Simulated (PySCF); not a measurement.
**Löwdin shares of the frontier orbitals**

Compound: (E)1-methoxy-3-methyl-1-butene, C6H12O.
Numbering: `[CH3:1][O:2]/[CH:3]=[CH:4]/[CH:5]([CH3:6])[CH3:7]` (hydrogens: H8, H9, H10 on C1; H11 on C3; H12 on C4; H13 on C5; H14, H15, H16 on C6; H17, H18, H19 on C7)

Geometry (PBE0-D3(BJ)/def2-SVP, Å), atoms numbered from 1 in this order:
```
atom  x, y, z in Å
C1     2.7175   -0.1366   -0.4641
O2     1.9352    0.9220   -0.9370
C3     0.6107    0.8592   -0.7154
C4    -0.0832   -0.0990   -0.0870
C5    -1.5737   -0.0404    0.0910
C6    -1.9492    0.0018    1.5722
C7    -2.2576   -1.2117   -0.6137
H8     3.7581    0.0841   -0.7350
H9     2.4198   -1.0976   -0.9221
H10    2.6427   -0.2380    0.6341
H11    0.1120    1.7407   -1.1329
H12    0.4241   -0.9773    0.3280
H13   -1.9328    0.8944   -0.3771
H14   -3.0411    0.0622    1.7070
H15   -1.6001   -0.9076    2.0898
H16   -1.4911    0.8675    2.0735
H17   -1.9213   -2.1729   -0.1897
H18   -3.3525   -1.1635   -0.4999
H19   -2.0225   -1.2209   -1.6886
```

Computed with TDDFT wB97X-D/def2-SVPD, vertical, gas phase, core orbitals frozen in the response (PySCF 2.14.0, density-fitted response routines).

Frontier orbitals with the atoms that hold most of them (Löwdin shares over 4%, at most four atoms; ? is withheld):

| orbital | ε (eV) | atoms |
| --- | --- | --- |
| HOMO-3 | -11.42 | C7 18%, C6 18%, C5 14%, O2 12% |
| HOMO-2 | -11.24 | O2 24%, C4 15%, C5 14%, C6 8% |
| HOMO-1 | -11.06 | C5 24%, H13 15%, C6 10%, C7 10% |
| HOMO | -8.23 | ? |
| LUMO | ? | ? |
| LUMO+1 | 2.72 | C3 31%, C4 27%, O2 10%, H11 6% |
| LUMO+2 | 2.75 | C1 15%, H13 9%, C7 7%, C6 7% |

(1) Which atoms hold the LUMO, and with what shares?

(2) Give the leading atoms of the HOMO.

(3) What is the LUMO energy, and the HOMO–LUMO gap?

Answers

(1) C1 (bonded to O and 3 H) 19%; C7 (bonded to C and 3 H) 9%; C6 (bonded to C and 3 H) 9%; C3 (bonded to C, O and H) 7%.

(2) C4 (bonded to 2 C and H) 32%; O2 (bonded to 2 C) 24%; C3 (bonded to C, O and H) 22%; C5 (bonded to 3 C and H) 5%. By element: carbon 60% or more, oxygen 24%.

(3) ε(LUMO) = 2.34 eV; the gap is 10.57 eV (0.3885 hartree).

Problem. How does S1 compare with the orbital gap of 10.57 eV?

Solution. S1 is at 6.61 eV (f = 0.056), 3.96 eV below the gap, made of HOMO→LUMO (86%). Without the coupling terms of the response equations the lowest excitation would equal the gap.

Next come S2 at 6.82 eV (f 0.0002), HOMO→LUMO+3 (62%), HOMO→LUMO+2 (32%); S3 at 6.93 eV (f 0.397), HOMO→LUMO+1 (94%); S4 at 7.37 eV (f 0.0009), HOMO→LUMO+2 (46%), HOMO→LUMO+5 (26%), HOMO→LUMO+3 (16%); S5 at 7.85 eV (f 0.0092), HOMO→LUMO+5 (54%), HOMO→LUMO+2 (16%), HOMO→LUMO+3 (13%).

One conformer stands for the species.

Timing: the TDDFT wB97X-D/def2-SVPD run behind this (19 atoms in its input) took 62 s of wall time on one thread (processor not recorded).
